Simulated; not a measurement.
Start from `CO[SiH](O)F` and change one atom or group to get `CO[SiH](F)[O][GeH3]`.

PBE0-D4/def2-TZVP geometries, multiplicity 1. Each molecule was computed in one conformer, which needn't be the lowest.

Scalar relativity is left out up to krypton.

```csv
property,`CO[SiH](O)F`
LUMO energy (ωB97M-V/def2-TZVPP) / eV,2.37
LUMO energy (B3LYP/def2-TZVPP) / eV,0.50
HOMO energy (PBE0/def2-TZVPP) / eV,-8.73
zero-point energy (PBE0-D4/def2-TZVP) / kJ/mol,180.9
LUMO energy (PBE0/def2-TZVPP) / eV,0.87
HOMO–LUMO gap (PBE/def2-TZVPP) / eV,7.07
```

Question: Give the same properties after the change, and the shifts. (Estimate.)

Answer: The calculation gave: 
| property | `CO[SiH](F)[O][GeH3]` | shift |
| --- | --- | --- |
| LUMO energy (ωB97M-V/def2-TZVPP) / eV | 1.94 | -0.43 |
| LUMO energy (B3LYP/def2-TZVPP) / eV | -0.11 | -0.61 |
| HOMO energy (PBE0/def2-TZVPP) / eV | -8.63 | 0.10 |
| zero-point energy (PBE0-D4/def2-TZVP) / kJ/mol | 218.5 | 37.6 |
| LUMO energy (PBE0/def2-TZVPP) / eV | 0.13 | -0.74 |
| HOMO–LUMO gap (PBE/def2-TZVPP) / eV | 6.25 | -0.82 |

With PBE0 the HOMO rises by 0.10 eV and the LUMO falls by 0.74 eV, so the gap narrows by about 0.84 eV. PBE moves the HOMO by 0.09 eV and ωB97M-V by 0.10 eV. The zero-point energy changes by 37.6 kJ/mol with +9 modes.

B3LYP here is the variant with VWN-RPA as its local correlation; programs differ in this.

Wall-clock times of runs on species here (10 to 13 atoms): PBE0-D4/def2-TZVPP single point (2 runs), 2.2 to 4.3 s each on 3 to 4 threads, plus one NVIDIA H100 GPU for one of the runs; PBE0-D4/def2-TZVP vibrational analysis (2 runs), 1.8 to 1.9 min each on 3 to 4 threads, plus one NVIDIA H100 GPU for one of the runs. The processor wasn't recorded. Some GPUs were shared with other jobs. The program was a development build.
